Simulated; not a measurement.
# A geometry optimisation of CH3F2OSi with B3LYP-D3(BJ)/def2-SVP

The starting geometry of this gas-phase doublet is a saddle point at B3LYP-D3(BJ)/def2-SVP, pushed by 0.25 Å along its imaginary mode; its bonds are those of `CO[Si](F)F`.

```xyz
8

C    -1.6284   -1.0213   -1.5233
F     0.8807   -2.9699   -1.3929
F     1.4972   -0.8733   -0.0344
O    -1.0830   -1.5621   -0.2976
Si    0.4385   -2.1018   -0.0877
H    -2.7305   -0.9721   -1.4285
H    -1.3914   -1.6843   -2.3764
H    -1.2422   -0.0060   -1.7065
```

Problem. Predict what becomes of its bonds when it is optimised with B3LYP-D3(BJ)/def2-SVP.

Solution. It keeps its bonds, and is `CO[Si](F)F`.

The energy falls by 0.05 eV over 24 steps:

```csv
step,E − E(last) (eV)
1,0.048
4,0.035
6,0.032
9,0.029
11,0.022
14,0.015
16,0.008
19,0.001
21,0.000
24,0.000
```

Final geometry (Å):

```xyz
8

C    -1.6688   -0.9721   -1.6044
F     0.8618   -2.9533   -1.4013
F     1.6655   -1.3619    0.5137
O    -0.6255   -0.8759   -0.6503
Si    0.3630   -2.0816   -0.1213
H    -2.5937   -1.3597   -1.1444
H    -1.3900   -1.6243   -2.4490
H    -1.8712    0.0380   -1.9902
```

Frequencies at the end are all real (lowest 60 cm⁻¹). Open shells are spin-unrestricted. Run with an electronic-structure code, 86 s on 2 threads of Arm Neoverse V2, with other jobs on the host.
